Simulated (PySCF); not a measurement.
Ni(Cp)2 (C10H10Ni), SMILES [Ni+2].c1[cH-]ccc1.c1c[cH-]cc1 (of its parts, which are bonded in the computed structure), neutral, multiplicity 3. Atoms are numbered in the order given.

```xyz
21

Ni     0.0000     0.0000     0.0000
C      0.7124     0.9805     1.8619
C      1.1527    -0.3745     1.8619
C      0.0000    -1.2120     1.8619
C     -1.1527    -0.3745     1.8619
C     -0.7124     0.9805     1.8619
H      1.3524     1.8614     1.8505
H      2.1882    -0.7110     1.8505
H      0.0000    -2.3008     1.8505
H     -2.1882    -0.7110     1.8505
H     -1.3524     1.8614     1.8505
C      0.7124    -0.9805    -1.8619
C      1.1527     0.3745    -1.8619
C      0.0000     1.2120    -1.8619
C     -1.1527     0.3745    -1.8619
C     -0.7124    -0.9805    -1.8619
H      1.3524    -1.8614    -1.8505
H      2.1882     0.7110    -1.8505
H      0.0000     2.3008    -1.8505
H     -2.1882     0.7110    -1.8505
H     -1.3524    -1.8614    -1.8505
```
Charge 0, spin multiplicity 3.

Coordinates come from a B3LYP-D3(BJ)/def2-SVP optimisation. The multiplicity is an assumed one; no other spin state was optimised. The isomer is the one that the SMILES or the coordinates give; other isomers of the formula were not compared.

These are PySCF with B3LYP-D3(BJ)/def2-SVP values and carry that method's errors.

Frequencies are harmonic and unscaled.

Modes within 1.5 cm⁻¹ of each other (mostly degenerate sets) share a row, with their intensities summed.

| mode | ν (cm⁻¹) | IR (km/mol) | moving atoms (share of kinetic energy) |
|---|---|---|---|
| 1 | 35 | 0.0 | C 77 %, H 23 % |
| 2–3 | 112 | 0.1 | C 53 %, Ni 32 %, H 15 % |
| 4–5 | 185 | 0.0 | C 83 %, H 17 % |
| 6 | 230 | 0.0 | C 89 %, H 11 % |
| 7–8 | 255 | 0.4 | C 54 %, Ni 37 %, H 9 % |
| 9 | 352 | 23.3 | Ni 68 %, C 26 % |
| 10–11 | 606 | 0.0 | C 81 %, H 19 % |
| 12–13 | 618 | 0.0 | C 81 %, H 19 % |
| 14–16 | 788 | 198.4 | H 89 %, C 10 % |
| 17 | 799 | 0.0 | H 89 %, C 11 % |
| 18–19 | 810 | 2.1 | H 79 %, C 21 % |
| 20–21 | 846 | 0.0 | C 86 %, H 14 % |
| 22–23 | 851 | 0.0 | C 85 %, H 15 % |
| 24–25 | 905 | 0.0 | H 81 %, C 19 % |
| 26–27 | 907 | 0.0 | H 80 %, C 20 % |
| 28–29 | 1019 | 0.0 | H 69 %, C 31 % |
| 30–31 | 1021 | 62.3 | H 69 %, C 31 % |
| 32–33 | 1060 | 0.0 | H 83 %, C 17 % |
| 34–35 | 1063 | 0.0 | H 82 %, C 18 % |
| 36–37 | 1141 | 0.6 | C 90 %, H 10 % |
| 38–39 | 1278 | 0.0 | H 77 %, C 23 % |
| 40–41 | 1388 | 0.0 | C 88 %, H 12 % |
| 42–43 | 1391 | 0.0 | C 88 %, H 12 % |
| 44–47 | 1467 | 3.3 | C 68 %, H 32 % |
| 48–51 | 3228 | 0.0 | H 92 %, C 8 % |
| 52–55 | 3242 | 10.9 | H 91 %, C 9 % |
| 56–57 | 3254 | 2.4 | H 90 %, C 10 % |
